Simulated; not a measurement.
Task: The plutonium ion Pu5+ is in [Rn] 5f(5/2: 3, 7/2: 0). Method: Dirac Kohn-Sham, PBE, spin-unpolarised, spherical densities, finite nucleus; Fermi nuclear charge, rms radius of each element as measured or else 0.836 A^(1/3) + 0.57 fm; computed with a radial shooting solver on a logarithmic mesh with Libxc functionals. Sub-shells are occupied by j as written (lower j first in brackets). One electron is removed from 6p1/2, 6s1/2, 6p3/2, 5f5/2 in turn, with full relaxation. Which removal costs least, and what does each cost?

Result: 5f5/2 67.962 eV; 6p3/2 78.077 eV; 6p1/2 90.988 eV; 6s1/2 111.83 eV. The 5f5/2 electron leaves first.

Timing: 5 timed runs behind this took 0.13 to 0.14 s of wall time each (median 0.14 s), on one thread (processor not recorded).
